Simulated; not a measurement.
trans-Ge(py)2F4 (C10H10F4GeN2), relaxed as a singlet with RKS PBE-D4/def2-SVP, starting from the GFN2-xTB geometry. Force threshold 0.03 eV/Å.

Start:

```tsv
atom	x (Å)	y (Å)	z (Å)
Ge1	-0.004	-0.003	-0.015
N2	-1.970	-0.217	0.592
C3	-2.286	-1.159	1.465
C4	-3.586	-1.331	1.905
C5	-4.573	-0.491	1.412
C6	-4.221	0.489	0.496
C7	-2.897	0.593	0.110
H8	-1.467	-1.774	1.805
H9	-3.817	-2.106	2.619
H10	-5.598	-0.599	1.735
H11	-4.958	1.161	0.088
H12	-2.551	1.332	-0.596
N13	1.965	0.214	-0.609
C14	2.770	1.009	0.075
C15	4.095	1.180	-0.282
C16	4.580	0.496	-1.387
C17	3.720	-0.333	-2.092
C18	2.409	-0.446	-1.666
H19	2.324	1.507	0.923
H20	4.731	1.833	0.293
H21	5.609	0.606	-1.693
H22	4.057	-0.883	-2.956
H23	1.684	-1.071	-2.165
F24	0.124	-1.777	-0.230
F25	-0.133	1.774	0.200
F26	0.534	-0.169	1.689
F27	-0.541	0.165	-1.715
```

```
step  energy (eV)  largest force component (eV/Å)  SCF passes
   1  -80843.1792                           1.074          20
   2  -80843.3638                           0.336          22
   3  -80843.3815                           0.045          23
   4  -80843.3822                           0.018          24
```

Force components are those of the run's own axes.

End:

```tsv
atom	x (Å)	y (Å)	z (Å)
Ge1	-0.0021	-0.0017	-0.0076
N2	-1.9565	-0.2147	0.5917
C3	-2.2719	-1.1759	1.4789
C4	-3.5898	-1.3462	1.9141
C5	-4.5839	-0.4943	1.4086
C6	-4.2310	0.5006	0.4838
C7	-2.8930	0.6130	0.0933
H8	-1.4296	-1.7946	1.8215
H9	-3.8277	-2.1372	2.6396
H10	-5.6297	-0.6052	1.7343
H11	-4.9817	1.1864	0.0658
H12	-2.5260	1.3610	-0.6245
N13	1.9537	0.2125	-0.6018
C14	2.7682	1.0239	0.0973
C15	4.1057	1.1916	-0.2746
C16	4.5877	0.4973	-1.3950
C17	3.7192	-0.3428	-2.1088
C18	2.3940	-0.4630	-1.6789
H19	2.3050	1.5263	0.9590
H20	4.7556	1.8589	0.3091
H21	5.6365	0.6100	-1.7103
H22	4.0604	-0.9029	-2.9911
H23	1.6449	-1.0967	-2.1757
F24	0.1278	-1.7876	-0.2246
F25	-0.1315	1.7845	0.2102
F26	0.5391	-0.1707	1.7055
F27	-0.5435	0.1676	-1.7198
```

By distances, no bond broke or formed. The bond that changes most is N13–C18, from 1.32 to 1.35 Å (atoms count from 1).

No frequencies were taken in this run, so the end may be a saddle point.

Run time 8.5 s (2 threads of AMD EPYC 7R13 on a shared host and a share (18 GiB) of an NVIDIA H100 80GB HBM3).
